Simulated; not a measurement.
Bh I, 107 electrons, occupied as [Rn] 5f14 6d5 7s2. Method: Dirac Kohn-Sham, PBEsol, spin-unpolarised, spherical densities, point nucleus; open shells fill j = l - 1/2 first; computed with a radial shooting solver on a logarithmic mesh with Libxc functionals.

Normalised radial functions P(r) = r R(r) (large component), r in bohr:

| r | 6p1/2 | 5f7/2 |
|---|---|---|
| 0.002269 | 0.0603 | 0.0000 |
| 0.0031 | 0.0779 | 0.0000 |
| 0.004236 | 0.1009 | 0.0000 |
| 0.005787 | 0.1301 | 0.0000 |
| 0.007969 | 0.1657 | 0.0001 |
| 0.01089 | 0.2018 | 0.0005 |
| 0.01487 | 0.2284 | 0.0014 |
| 0.02048 | 0.2243 | 0.0044 |
| 0.02798 | 0.1604 | 0.0125 |
| 0.03823 | 0.0173 | 0.0334 |
| 0.05264 | -0.1834 | 0.0840 |
| 0.07192 | -0.3129 | 0.1849 |
| 0.09825 | -0.2073 | 0.3531 |
| 0.1342 | 0.1540 | 0.5566 |
| 0.1848 | 0.4327 | 0.6650 |
| 0.2525 | 0.1583 | 0.4699 |
| 0.345 | -0.4595 | -0.1001 |
| 0.4751 | -0.5276 | -0.8143 |
| 0.6491 | 0.2588 | -1.1876 |
| 0.8867 | 1.0186 | -1.0672 |
| 1.221 | 1.0331 | -0.6703 |
| 1.668 | 0.5723 | -0.3130 |
| 2.279 | 0.1874 | -0.1070 |
| 3.114 | 0.0345 | -0.0255 |
| 4.288 | 0.0029 | -0.0036 |
| 5.858 | 0.0001 | -0.0003 |
| 8.003 | 0.0000 | 0.0000 |

6p1/2: eigenvalue -64.897 eV, 4 radial nodes at r = 0.0394, 0.119, 0.274, 0.596 bohr, <r> = 1.15 bohr, 90 % of the charge inside 1.64 bohr. 5f7/2: eigenvalue -32.807 eV, 1 radial node at r = 0.330 bohr, <r> = 0.845 bohr, 90 % of the charge inside 1.30 bohr.

Run time: the calculation behind this took 0.32 s on one thread (processor not recorded).
